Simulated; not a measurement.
Values are calculated unless marked as measured or tabulated.
All-electron atom: Rn2+ in [Xe] 4f14 5d8 6s2 6p4 7p2 (not the ground configuration).

Level of theory: non-relativistic Kohn-Sham, TPSS, spin-unpolarised, spherical densities, point nucleus; meta-GGA in the generalised Kohn-Sham scheme; relativity is left out, which matters for an element this heavy (a radial shooting solver on a logarithmic mesh with Libxc functionals).

Energy parts (hartree):
part                       energy
total                 -21863.6855
kinetic                21858.9993
electron-nucleus      -51828.4580
Hartree                 8494.5057
exchange-correlation    -388.7325

Orbitals (lengths in bohr, moments of r in powers of bohr; <r^-3> diverges for s and p1/2; r(max) is where P^2 peaks; r(90%) holds 90 % of the orbital's charge):
orbital  occ.  eigenvalue (hartree)  <r^-3>      <r^2>   r(max)  r(90%)
1s          2             -3210.352       -  0.0004133  0.01168  0.0312
2s          2             -548.8259       -   0.006383  0.06329   0.113
2p          6             -529.4674   22760   0.004698  0.04904   0.100
3s          2             -135.2509       -    0.03890   0.1718   0.269
3p          6             -125.9589    5067    0.03564   0.1613   0.261
3d         10             -108.6744   913.9    0.02719   0.1262   0.235
4s          2             -33.06348       -     0.1798   0.3785   0.570
4p          6             -28.88983    1255     0.1822   0.3762   0.578
4d         10             -21.17323   204.6     0.1853   0.3655   0.594
4f         14             -10.62873   49.56     0.1874   0.3169   0.623
5s          2              -7.50662       -     0.8095   0.8009    1.20
5p          6              -5.99228   269.2     0.9012   0.8321    1.28
5d          8              -3.41243   35.04      1.196   0.9151    1.50
6s          2              -1.72883       -      3.877    1.737    2.63
6p          4              -1.29809   48.34      4.771    1.898    2.93
7p          2              -0.43150   8.753      23.62    4.389    6.41

The highest occupied level is 7p at -11.742 eV. Summed over all electrons, <r^2> = 97.21 bohr^2, which gives a Langevin (diamagnetic) susceptibility term of -77 x 10^-6 cm^3/mol.

Cost: the run behind this took 0.19 s of wall time on one thread (processor not recorded).
